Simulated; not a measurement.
Results of a calculation; reference values are marked as such.
Q: The mean radii <r> (bohr) of the occupied orbitals of an atom or ion are listed with their occupations. Level of theory: Dirac Kohn-Sham, PBE, spin-unpolarised, spherical densities, point nucleus (a radial shooting solver on a logarithmic mesh with Libxc functionals).

| orbital | occ. | <r> |
|---|---|---|
| 1s1/2 | 2 | 0.01503 |
| 2s1/2 | 2 | 0.06249 |
| 2p1/2 | 2 | 0.05102 |
| 2p3/2 | 4 | 0.06045 |
| 3s1/2 | 2 | 0.1625 |
| 3p1/2 | 2 | 0.1532 |
| 3p3/2 | 4 | 0.1703 |
| 3d3/2 | 4 | 0.1475 |
| 3d5/2 | 6 | 0.1526 |
| 4s1/2 | 2 | 0.3564 |
| 4p1/2 | 2 | 0.3563 |
| 4p3/2 | 4 | 0.3915 |
| 4d3/2 | 4 | 0.3924 |
| 4d5/2 | 6 | 0.4034 |
| 4f5/2 | 6 | 0.4044 |
| 4f7/2 | 8 | 0.4102 |
| 5s1/2 | 2 | 0.7694 |
| 5p1/2 | 2 | 0.8114 |
| 5p3/2 | 4 | 0.8953 |
| 5d3/2 | 4 | 1.055 |
| 5d5/2 | 6 | 1.089 |
| 6s1/2 | 2 | 1.813 |
| 6p1/2 | 2 | 2.083 |
| 6p3/2 | 2 | 2.327 |

Name the element and its charge. Open shells, if any, fill j = l - 1/2 first.

A: Z = 86, radon, charge +2: Rn2+ in [Hg] 6p4. The 1s radius gives Z: for a bare nucleus <r> = (2 gamma + 1)/(2Z) with gamma = sqrt(1 - (Z/c)^2), 0.01487 bohr for Z = 86, and screening makes it slightly larger (0.01503 here). The occupations add up to 84, and the charge is Z minus that.

Cost: the calculation behind this took 0.26 s of wall time on one thread (processor not recorded).
